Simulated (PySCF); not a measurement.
Compound: CH₃BF₂O.
Cartesian coordinates in Å at the GFN2-xTB level; atoms count from 1:
```
atom  x, y, z in Å
F1     1.2594    1.2551   -0.6664
B2     1.2769    0.3615    0.3152
O3     0.2451   -0.4593    0.5026
C4    -0.9455   -0.4025   -0.2048
F5    -1.8702    0.2740    0.5340
H6     2.2184    0.2707    0.9964
H7    -0.8473    0.1327   -1.1597
H8    -1.3277   -1.4228   -0.3419
```

The closed-shell ground state was solved at several levels (PySCF, density fitting, gas phase, non-relativistic).

```tsv
level	basis functions	HOMO (eV)	LUMO (eV)	gap (eV)	dipole (D)
B3LYP/pcJ-1	165	-9.42	-0.11	9.31	1.59
PBE0/pcSseg-1	100	-9.67	0.16	9.83	1.60
```

Q: What might CAM-B3LYP/def2-SVPD (133 basis functions) give for the same quantities?

A: HOMO -11.32 eV, LUMO 0.95 eV, gap 12.27 eV, dipole 1.61 D.

Q: Over all these levels, which gives the widest orbital gap and which the narrowest?

A: CAM-B3LYP/def2-SVPD (range-separated hybrid) has the widest, 12.27 eV, and B3LYP/pcJ-1 (global hybrid, 20 % exact exchange) the narrowest, 9.31 eV. Functional and basis both differ between the two, so the spread mixes both effects.

Q: How far do the dipole and the HOMO energy spread over the levels?

A: The dipole runs from 1.59 to 1.61 D (mean 1.60 D) and the HOMO from -11.32 to -9.42 eV.

One conformer stands for the species.

Wall time of the runs with 8 atoms in the input: PBE0/pcSseg-1 NMR shielding, 6.1 s; TDDFT CAM-B3LYP/def2-SVPD, 13 s; B3LYP/pcJ-1 indirect spin-spin coupling, 17 s. They ran on one thread of Arm Neoverse V1. This isn't a like-for-like benchmark. The hosts were shared with other jobs.
